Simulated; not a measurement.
Consider the ligand exchange at the Si–N bond: `[SiH3][NH][SnH3]` + `ClC[TeH]` → `[SiH3][Te]CCl` + `[NH2][SnH3]`.

Program: an electronic-structure code. Geometries: PBE0-D4/def2-TZVP. ΔE: electronic, gas phase. CBS: MP2 limit from def2 TZ/QZ plus the TZ coupled-cluster correction, frozen cores. Functionals use def2-TZVPP. Elements past krypton have def2 core potentials. For Sn, Te outer-core shells are correlated without core-valence functions, which leaves a few kJ/mol of doubt a bond. One conformer a species, not always the lowest.

CCSD(T)/CBS gives -0.9 kJ/mol.

Question: Another level gave +6.4 kJ/mol. Which?
A. revPBE/def2-TZVPP
B. BLYP-D4/def2-TZVPP
C. BHLYP/def2-TZVPP
D. ωB97X-V/def2-TZVPP

Answer: C. BHLYP 6.4, BLYP-D4 -3.8, revPBE -17.3, ωB97X-V 1.3 kJ/mol.

Question: What do rigid-rotor, harmonic-oscillator terms from PBE0-D4/def2-TZVP frequencies (298.15 K, 1 bar) make of the CCSD(T)/CBS value? (Best estimate.)

Answer: The calculation gave: ΔZPE = +8.5 kJ/mol, ΔH = +7.9 kJ/mol, ΔS = -6 J/(mol·K), ΔG = +9.6 kJ/mol. Modes under 50 cm⁻¹ make the entropy rough.

Largest T1 diagnostic among the species: 0.013.

From PBE to PBE0 (25 % exact exchange), in def2-TZVPP and without D4, ΔE moves by +5.0 kJ/mol. In def2-TZVPP, CCSD(T) changes the Hartree–Fock value by −10.8 kJ/mol (the triples alone add −2.8 kJ/mol) and MP2 changes it by −15.0 kJ/mol.

CCSD(T)/CBS has its own doubt, a few kJ/mol and more with outer-core shells, so smaller differences from it don't rank the levels.

Wall times of runs on species here (6 to 10 atoms): BLYP-D4/def2-TZVPP single point (4 runs), 1.6 to 3.7 s each; wB97X-V/def2-TZVPP single point (4 runs), 6.5 to 14 s each; PBE0-D4/def2-TZVP relaxation (4 runs), 12 s to 1.9 min each; CCSD(T)/def2-TZVPP single point (4 runs), 31 s to 3.2 min each. They ran on 2 to 4 threads of Arm Neoverse V1 (where recorded). Some hosts were shared, and the program was a development build.
